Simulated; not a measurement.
Atomisation energy: 12 cases among radicals of silicon compounds with O, N or halogens, in kcal/mol, species as SMILES. Set-up: atomisation electronic, to ground-state atoms; valence correlation only; non-relativistic; six Cartesian d functions in 6-31G* and its kin unless marked 5d; spin-orbit terms left out; dispersion terms only where a functional's name holds one; LANL2DZ with its own core potentials from Na on; UHF or UKS for open shells; 6-311+G** with 5d, 6d on Na to Ar. CBS marks a two-point X^-3 extrapolation of the correlation energy; Hartree-Fock from the larger set. First-principles rows: single points at B3LYP-D3(BJ) geometries. A UHF reference is markedly spin-contaminated in at least one set, which strains HF and MP2.

Coupled cluster is a level with limits of its own, used here on species with T1 under 0.025 (0.045 for open shells) and stable references: (a) CCSD(T)/CBS(aug-cc-pV(T+d)Z,aug-cc-pV(Q+d)Z); (b) CCSD(T)/CBS(cc-pV(T+d)Z,cc-pV(Q+d)Z).

```json
[
 {"species": "[SiH2](Cl)[SiH2]", "atoms": "7", "coupled cluster": "458.6 (a)", "difference of B3LYP/STO-3G": "156.5", "difference of HF/6-311+G**": "-116.0", "difference of B3LYP/LANL2DZ": "-42.4", "difference of MP2/6-31G*": "-64.2", "difference of B3LYP-D3(BJ)/def2-TZVPD (unnamed code + dftd3)": "-2.6", "difference of B2PLYP-D3(BJ)/def2-TZVPD (unnamed code + dftd3)": "-8.7"},
 {"species": "[CH2][SiH2]F", "atoms": "7", "coupled cluster": "580.8 (b)", "difference of B3LYP/STO-3G": "89.7", "difference of HF/6-311+G**": "-144.2", "difference of B3LYP/LANL2DZ": "-45.9", "difference of MP2/6-31G*": "-53.3", "difference of B3LYP-D3(BJ)/def2-TZVPD (unnamed code + dftd3)": "-1.8", "difference of B2PLYP-D3(BJ)/def2-TZVPD (unnamed code + dftd3)": "-7.1"},
 {"species": "CO[SiH2]", "atoms": "8", "coupled cluster": "647.2 (a)", "difference of B3LYP/STO-3G": "119.5", "difference of HF/6-311+G**": "-180.3", "difference of B3LYP/LANL2DZ": "-40.7", "difference of MP2/6-31G*": "-64.1", "difference of B3LYP-D3(BJ)/def2-TZVPD (unnamed code + dftd3)": "1.0", "difference of B2PLYP-D3(BJ)/def2-TZVPD (unnamed code + dftd3)": "-6.7"},
 {"species": "N[Si](N)Cl", "atoms": "8", "coupled cluster": "641.5 (a)", "difference of B3LYP/STO-3G": "40.6", "difference of HF/6-311+G**": "-221.7", "difference of B3LYP/LANL2DZ": "-59.8", "difference of MP2/6-31G*": "-85.5", "difference of B3LYP-D3(BJ)/def2-TZVPD (unnamed code + dftd3)": "1.8", "difference of B2PLYP-D3(BJ)/def2-TZVPD (unnamed code + dftd3)": "-7.1"},
 {"species": "C[SiH2][NH]", "atoms": "9", "coupled cluster": "706.1 (a)", "difference of B3LYP/STO-3G": "153.4", "difference of HF/6-311+G**": "-193.1", "difference of B3LYP/LANL2DZ": "-33.3", "difference of MP2/6-31G*": "-86.3", "difference of B3LYP-D3(BJ)/def2-TZVPD (unnamed code + dftd3)": "5.7", "difference of B2PLYP-D3(BJ)/def2-TZVPD (unnamed code + dftd3)": "-6.2"},
 {"species": "O[Si](O)[SiH3]", "atoms": "9", "coupled cluster": "721.6 (a)", "difference of B3LYP/STO-3G": "83.7", "difference of HF/6-311+G**": "-224.6", "difference of B3LYP/LANL2DZ": "-77.7", "difference of MP2/6-31G*": "-87.8", "difference of B3LYP-D3(BJ)/def2-TZVPD (unnamed code + dftd3)": "-5.8", "difference of B2PLYP-D3(BJ)/def2-TZVPD (unnamed code + dftd3)": "-12.7"},
 {"species": "[CH2]C(=O)O[SiH3]", "atoms": "10", "coupled cluster": "926.4 (b)", "difference of B3LYP/STO-3G": "110.6", "difference of HF/6-311+G**": "-271.1", "difference of B3LYP/LANL2DZ": "-76.4", "difference of MP2/6-31G*": "-70.2", "difference of B3LYP-D3(BJ)/def2-TZVPD (unnamed code + dftd3)": "1.4", "difference of B2PLYP-D3(BJ)/def2-TZVPD (unnamed code + dftd3)": "-6.6"},
 {"species": "C[Si]([O])(O)O", "atoms": "10", "coupled cluster": "935.8 (b)", "difference of B3LYP/STO-3G": "24.3", "difference of HF/6-311+G**": "-285.6", "difference of B3LYP/LANL2DZ": "-101.0", "difference of MP2/6-31G*": "-87.4", "difference of B3LYP-D3(BJ)/def2-TZVPD (unnamed code + dftd3)": "-7.8", "difference of B2PLYP-D3(BJ)/def2-TZVPD (unnamed code + dftd3)": "-14.3"},
 {"species": "N[Si](N)N", "atoms": "10", "coupled cluster": "817.8 (a)", "difference of B3LYP/STO-3G": "39.5", "difference of HF/6-311+G**": "-290.1", "difference of B3LYP/LANL2DZ": "-53.0", "difference of MP2/6-31G*": "-115.8", "difference of B3LYP-D3(BJ)/def2-TZVPD (unnamed code + dftd3)": "6.8", "difference of B2PLYP-D3(BJ)/def2-TZVPD (unnamed code + dftd3)": "-7.3"},
 {"species": "N[SiH]N[SiH3]", "atoms": "11", "coupled cluster": "843.2 (b)", "difference of B3LYP/STO-3G": "144.0", "difference of HF/6-311+G**": "-261.9", "difference of B3LYP/LANL2DZ": "-54.6", "difference of MP2/6-31G*": "-117.6", "difference of B3LYP-D3(BJ)/def2-TZVPD (unnamed code + dftd3)": "4.5", "difference of B2PLYP-D3(BJ)/def2-TZVPD (unnamed code + dftd3)": "-8.9"},
 {"species": "N[SiH][SiH2]N", "atoms": "11", "coupled cluster": "830.0 (b)", "difference of B3LYP/STO-3G": "144.9", "difference of HF/6-311+G**": "-263.9", "difference of B3LYP/LANL2DZ": "-49.0", "difference of MP2/6-31G*": "-119.0", "difference of B3LYP-D3(BJ)/def2-TZVPD (unnamed code + dftd3)": "5.9", "difference of B2PLYP-D3(BJ)/def2-TZVPD (unnamed code + dftd3)": "-8.9"},
 {"species": "C[Si](C)[SiH2]Cl", "atoms": "13", "coupled cluster": "1064.8 (b)", "difference of B3LYP/STO-3G": "275.4", "difference of HF/6-311+G**": "-262.5", "difference of B3LYP/LANL2DZ": "-54.9", "difference of MP2/6-31G*": "-107.9", "difference of B3LYP-D3(BJ)/def2-TZVPD (unnamed code + dftd3)": "-0.8", "difference of B2PLYP-D3(BJ)/def2-TZVPD (unnamed code + dftd3)": "-12.8"}
]
```

| level | cases | mean signed difference | mean absolute difference | median absolute difference | largest absolute difference |
|---|---|---|---|---|---|
| B3LYP/STO-3G | 12 | 115.17 | 115.17 | 115.05 | 275.4 |
| HF/6-311+G** | 12 | -226.25 | 226.25 | 243.25 | 290.1 |
| B3LYP/LANL2DZ | 12 | -57.39 | 57.39 | 53.80 | 101.0 |
| MP2/6-31G* | 12 | -88.26 | 88.26 | 86.85 | 119.0 |
| B3LYP-D3(BJ)/def2-TZVPD (unnamed code + dftd3) | 12 | 0.69 | 3.82 | 3.55 | 7.8 |
| B2PLYP-D3(BJ)/def2-TZVPD (unnamed code + dftd3) | 12 | -8.94 | 8.94 | 8.00 | 14.3 |

B3LYP/STO-3G lies above in 12 of 12 cases and within 2 kcal/mol in 0; mean signed difference 115.17 kcal/mol, mean absolute 115.17 kcal/mol (107.23 over the 6 cases of up to 9 atoms, 123.12 over the larger). These figures hold for the species listed.

How the rows were picked: cases drawn at random among the computed members of the class with clean coupled-cluster diagnostics. The batch they came from held 63 cases of this property in the class: 0 with a tabulated value, 60 with clean coupled cluster alone, 3 with neither, which enter no statistics. The levels are drawn from those run on every case listed, the commonest habits more often. No case is left out for the size of its miss. Left out are saddle points of the reference geometry, anions that the best level run finds unbound, excited spin states, species near biochemistry, 298 K rows of species without real B3LYP wavenumbers, cases with under five habitual levels, runs that failed or that the program found above a lower state of the same kind, table entries that another table contradicts, and a share of species set aside by lot.
